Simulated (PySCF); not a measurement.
Highest occupied level (eV) of eight silicon and germanium compounds: PBE beside PBE0, computed with PySCF for isolated molecules in the bases named; differences from unrounded values. The eight are the first of their class met in an unordered collection, after screening for sound electronic states; none was chosen by its value. Each molecule has one DFT geometry for both levels.

```json
[
 {"molecule": "C2H9FSi3, SMILES C1[SiH2]C[Si@H](F)[SiH2]1", "basis": "def2-TZVP", "PBE0": "-7.74", "PBE": "-6.58", "difference": "1.16"},
 {"molecule": "C₂H₁₁NSi₃, SMILES CC[Si@H]1N[SiH2][SiH2]1", "basis": "def2-TZVP", "PBE0": "-7.01", "PBE": "?", "difference": "?"},
 {"molecule": "C₃H₁₁NOSi, SMILES C(C)(O[SiH2]N)C", "basis": "def2-TZVP", "PBE0": "-7.47", "PBE": "-6.02", "difference": "1.46"},
 {"molecule": "CH₅FN₂Si₂, SMILES F[Si@@H]1C=N[SiH2]N1", "basis": "def2-TZVP", "PBE0": "-7.06", "PBE": "-5.70", "difference": "1.36"},
 {"molecule": "Si(H)2(Me)(vinyl) (C3H8Si), SMILES C=C[SiH2]C", "basis": "def2-TZVP", "PBE0": "-7.81", "PBE": "-6.69", "difference": "1.11"},
 {"molecule": "Si(Cl)3(SeH) (Cl3HSeSi), SMILES [SeH][Si](Cl)(Cl)Cl", "basis": "def2-TZVP", "PBE0": "-7.74", "PBE": "?", "difference": "?"},
 {"molecule": "C2H8ClNSi, SMILES C[C@H](N)[SiH2]Cl", "basis": "def2-TZVP", "PBE0": "-7.06", "PBE": "-5.62", "difference": "1.45"},
 {"molecule": "Si(Cl)2(Br)(NH2) (BrCl₂H₂NSi), SMILES N[Si](Cl)(Cl)Br", "basis": "def2-TZVP", "PBE0": "-8.21", "PBE": "?", "difference": "?"}
]
```

Problem. What belongs in the gaps? (An estimate is asked for; the answer gives what the named calculation found.)

Solution. 
- C₂H₁₁NSi₃, SMILES CC[Si@H]1N[SiH2][SiH2]1, PBE: -5.95
- C₂H₁₁NSi₃, SMILES CC[Si@H]1N[SiH2][SiH2]1, difference: 1.05
- Si(Cl)2(Br)(NH2) (BrCl₂H₂NSi), SMILES N[Si](Cl)(Cl)Br, PBE: -6.79
- Si(Cl)2(Br)(NH2) (BrCl₂H₂NSi), SMILES N[Si](Cl)(Cl)Br, difference: 1.42
- Si(Cl)3(SeH) (Cl3HSeSi), SMILES [SeH][Si](Cl)(Cl)Cl, PBE: -6.55
- Si(Cl)3(SeH) (Cl3HSeSi), SMILES [SeH][Si](Cl)(Cl)Cl, difference: 1.20

PBE lies below PBE0 in 0 and above it in 8 of the eight; the mean signed difference is 1.28 and the largest 1.46 eV.
